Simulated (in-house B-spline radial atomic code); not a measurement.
The outermost shell (largest non-relativistic mean radius) with and without relativity; Dirac values are averaged over j. Computed with a radial B-spline atomic code at the basis-set limit: non-relativistic Hartree-Fock and Dirac-Hartree-Fock, averages of the configuration (point nuclei without relativity, finite nuclei with it).

For ions that NIST doesn't list, the configuration is carried over from the isoelectronic series.

```csv
ion,configuration,outermost shell,radius non-relativistic (bohr),radius Dirac (bohr),radius change (%),level non-relativistic (eV),level Dirac (eV),spin-orbit splitting (eV)
S4+,[Ne] 3s2,3s,1.4871,1.4829,-0.28557,-70.804,-70.999,-
Ar4+,[Ne] 3s2 3p2,3p,1.3449,1.3436,-0.093994,-73.221,-73.245,0.26767
Sc4+,[Ne] 3s2 3p5,3p,1.0962,1.0945,-0.15372,-92.640,-92.701,0.60697
Co4+,[Ar] 3d5,3d,0.86909,0.872,0.33485,-78.240,-77.812,0.23933
La4+,[Kr] 4d10 5s2 5p5,5p,1.7391,1.7164,-1.3106,-62.301,-62.886,2.9559
Hf4+,[Xe] 4f14,?,?,?,?,?,?,?
W4+,[Xe] 4f14 5d2,5d,1.6418,1.6654,1.4414,-50.865,-49.529,0.91663
Fl4+,[Rn] 5f14 6d9 7s1,?,?,?,?,?,?,?
Lv4+,[Rn] 5f14 6d10 7s2,7s,2.377,1.8628,-21.632,-45.700,-61.267,-
```

Fill in the row of Hf4+.

outermost shell: 5p; radius non-relativistic (bohr): 1.3599; radius Dirac (bohr): 1.3119; radius change (%): -3.5334; level non-relativistic (eV): -80.617; level Dirac (eV): -83.6; spin-orbit splitting (eV): 8.5809.

Fill in the row of Fl4+.

outermost shell: 7s; radius non-relativistic (bohr): 2.5; radius Dirac (bohr): 1.9739; radius change (%): -21.045; level non-relativistic (eV): -43.087; level Dirac (eV): -57.021.

Cost: 18 timed runs behind this needed 0.03 to 2.3 s of wall time each (median 0.43 s), on one thread (processor not recorded).
